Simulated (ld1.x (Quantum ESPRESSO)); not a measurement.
# What one change does to a pseudopotential (Rn (Z = 86), TM)

* Element: Rn
* Generator: ld1.x (Quantum ESPRESSO) 7.5
* Type: norm-conserving Troullier–Martins (Kleinman–Bylander form)
* Functional: PBEsol
* Relativity: scalar-relativistic
* Frozen core: [Xe] 4f14 5d10
* Valence charge: 8
* Reference configuration: 6s2 6p6
* Partial waves: 6p (bound): rc 1.85 bohr; 6s (bound): rc 1.65 bohr
* Local potential: the s channel
* Core correction: Bessel-smoothed model core, default radius (core density twice the valence density)

Change: fully relativistic.

Cutoffs: the cutoffs (Ry, on a coarse ladder) from which the occupation-weighted sum of valence levels, in a spherical-Bessel basis at the reference potential, stays within 10 and 1 mRy of its value at 400 Ry; they do not see the model core or the augmentation charge, which bear on the density cutoff. Errors are all-electron minus pseudo energies relative to the spin-unpolarised reference configuration.

Problem. What does the change do?

Solution. The potential gets neither clearly harder nor softer (35 Ry and 70 Ry → 35 Ry and 70 Ry); the s channel sets the loose cutoff, while the largest relative change is in p, which becomes harder; of the 6 tests that both files solve, the error grows in 0 and shrinks in 6 by more than 15 % and 0.3 meV (median size 29.5 → 17.6 meV); neither file shows a bound ghost.

```tsv
quantity	base	changed
cutoff, loose	35 Ry	35 Ry
cutoff, tight	70 Ry	70 Ry
loose cutoff by channel (10 mRy a level)	p 12 Ry, s 30 Ry	p 15 Ry, s 30 Ry
bound ghosts	none	none
error for 6s2 6p5, meV [ΔE 11.78 → 12.04 eV]	-6.8	-1.2
error for 6s2 6p4, meV [ΔE 32.21 → 32.74 eV]	-27	-12
error for 6s2 6p3, meV [ΔE 61.98 → 62.82 eV]	-78	-52
error for 6s2 6p5.5, meV [ΔE 4.86 → 4.99 eV]	-2.5	-0.2
error for 6s2 6p2, meV [ΔE 101.65 → 102.82 eV]	-195	-157
error for 6s1 6p6, meV [ΔE 26.80 → 26.62 eV]	-33	-24
s: phases at 1.99 bohr within 0.05 rad from the reference energy up to (Ry; the scan ends near 5)	4.0	4.0
```

Cost: of two timed runs behind this, the shorter needed 1.1 s of wall time and the longer 1.4 s, on one thread (processor not recorded).
